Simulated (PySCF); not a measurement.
Caution: the restricted solution is unstable towards spin-unrestricted or complex orbitals, so a lower solution exists and this singlet may not be the ground state.

Delta-SCF ions had no search for a lower state. 

# C5H5, SMILES `C1=C[CH+]C=C1` (charge 1, multiplicity 1)

All values below come from PySCF 2.14.0 with TPSSh-D3(BJ)/def2-TZVP // PBE0-D3(BJ)/def2-SVP.

- HOMO = -12.39 eV
- LUMO = -11.10 eV
- HOMO–LUMO gap = 1.29 eV
- vertical ionisation energy (Delta-SCF) = 15.16 eV
- adiabatic ionisation energy (no zero-point term) = 15.00 eV
- hole reorganisation energy (four-point) = 0.448 eV
- vertical electron affinity (Delta-SCF) = 8.47 eV
- adiabatic electron affinity (no zero-point term) = 8.61 eV
- electron reorganisation energy (four-point) = 7.08 kcal/mol
- total energy = -193.2426 Ha
- cost = roughly 19 core-minutes

```xyz
10

C     -1.1997     0.2174    -0.0015
C     -0.6985    -1.0349     0.0354
C      0.7404    -0.8862     0.0244
C      1.1434     0.5021    -0.0207
C      0.0000     1.2184    -0.0381
H     -2.2492     0.5226    -0.0064
H     -1.2383    -1.9802     0.0673
H      1.4444    -1.7287     0.0477
H      2.1702     0.8645    -0.0366
H     -0.1128     2.3050    -0.0716
```
Charge +1, spin multiplicity 1.
